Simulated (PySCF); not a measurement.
CH₆AlClOSi, singlet, at a GFN2-xTB geometry (such geometries of metal compounds can be far from the true shape).

PySCF was given this input:
```python
from pyscf import gto, scf, dft, solvent

mol = gto.M(
    atom='''
Al   -0.173478    0.045981    0.053145
Cl   -2.189457    0.290772    0.275925
O     0.384737   -0.904733   -1.185762
C     0.879591   -1.699813   -2.225599
H     1.292064   -2.625925   -1.819414
H     0.078838   -1.944962   -2.926654
H     1.667816   -1.163430   -2.758658
Si    1.574942    0.996534    1.410519
H     2.519071    1.833061    0.645129
H     2.423317   -0.015832    2.067983
H     1.090261    1.861468    2.502440
''',
    basis='6-31g',
    charge=0,
    spin=0,
    verbose=4,
)

mf = dft.RKS(mol)
mf.xc = 'pbe'
mf = mf.PCM()
mf.with_solvent.method = 'COSMO'
mf.with_solvent.eps = 35.688
mf.kernel()
```

Task: What does this run give for the number of basis functions, dipole moment, total energy, HOMO-LUMO gap, Mulliken (on the basis functions themselves) charges in atom order?

Result: 
* **number of basis functions**: 69
* **dipole moment**: 3.00 D
* **total energy**: -1108.3978 Eh
* **HOMO-LUMO gap**: 4.67 eV
* **Mulliken (on the basis functions themselves) charges in atom order**: Al1 0.94, Cl2 -0.33, O3 -0.77, C4 -0.17, H5 0.17, H6 0.17, H7 0.17, Si8 0.00, H9 -0.05, H10 -0.05, H11 -0.07
